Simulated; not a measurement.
`C[Si](C)(C)[O][Ti]([F])([F])[F]` + NH₃ → `[NH2][Ti]([F])([F])[F]` + `C[Si](C)(C)O`  (ligand exchange at a Ti–O bond)

Isolated molecules relaxed with PBE0-D4/def2-TZVP; ΔE leaves out vibrations. CCSD(T)/CBS adds triple-zeta CCSD(T) − MP2 to the extrapolated MP2 energy (def2 sets, frozen cores). This one scheme is used for every species. DFT in def2-TZVPP. B3LYP here is the variant with VWN-RPA as its local correlation; programs differ in this. HSE06 is defined as in plane-wave codes. For Ti outer-core shells are correlated without core-valence functions, which leaves a few kJ/mol of doubt a bond. Scalar relativity is left out up to krypton. Each species was taken in one conformer, which may not be the lowest.

```tsv
level	ΔE (kJ/mol)	difference from CCSD(T)/CBS
PBE-D4	92.9	-2.5
revPBE-D4	92.5	-2.9
BLYP-D4	97.6	2.2
r2SCAN-D4	95.6	0.2
B97M-V	99.3	3.9
B3LYP-D4	97.6	2.2
r2SCANh-D4	95.1	-0.3
r2SCAN0-D4	94.6	-0.8
BHLYP-D4	100.3	4.9
CAM-B3LYP-D4	97.1	1.7
ωB97X-V	94.2	-1.2
ωB97M-V	91.8	-3.6
PBE-QIDH	95.8	0.4
PBE	89.0	-6.4
revPBE	89.4	-6.0
BLYP	91.7	-3.7
PBE0	89.4	-6.0
B3LYP	91.8	-3.6
r2SCANh	93.0	-2.4
r2SCAN0	92.2	-3.2
HSE06	89.3	-6.1
BHLYP	93.6	-1.8
CAM-B3LYP	92.4	-3.0
LC-ωPBE	91.1	-4.3
RPA@PBE/def2-TZVPP	95.9	0.5
HF/def2-SVP	108.8	13.4
MP2/def2-SVP	118.9	23.5
CCSD/def2-SVP	115.0	19.6
CCSD(T)/def2-SVP	116.7	21.3
HF/def2-TZVPP	98.9	3.5
MP2/def2-TZVPP	100.9	5.5
SCS-MP2/def2-TZVPP	100.0	4.6
CCSD/def2-TZVPP	98.0	2.6
CCSD(T)/def2-TZVPP	99.5	4.1
HF/def2-QZVPP	99.5	4.1
MP2/def2-QZVPP	98.9	3.5
SCS-MP2/def2-QZVPP	97.9	2.5
HF/CBS(def2)	99.6	4.2
MP2/CBS(def2)	96.9	1.5
CCSD/CBS(def2)	93.9	-1.5
CCSD(T)/CBS	95.4	0
```

Largest T1 diagnostic among the species: 0.024, so the coupled-cluster value is less sure than usual.

Leaving LDA and LC-ωPBE aside and taking each functional with its dispersion term where it has one, the values spread over 8.5 kJ/mol, from ωB97M-V to BHLYP-D4. At CCSD(T), def2-SVP lies +21.3 kJ/mol from the extrapolated value and def2-TZVPP +4.1 kJ/mol.

CCSD(T)/CBS has its own doubt, a few kJ/mol and more with outer-core shells, so smaller differences from it don't rank the levels.

Wall-clock times of runs on species here (4 to 18 atoms): revPBE-D4/def2-TZVPP single point (4 runs), 0.56 to 6.5 s each on 2 to 4 threads, plus one NVIDIA H100 GPU for one of the runs; PBE0-D4/def2-TZVP vibrational analysis (3 runs), 7.5 s to 2 min each on 2 to 4 threads, plus one NVIDIA H100 GPU for one of the runs. The processor was AMD EPYC 7R13 (where recorded). Some hosts and some GPUs were shared, so the times are rough. The program was a development build.
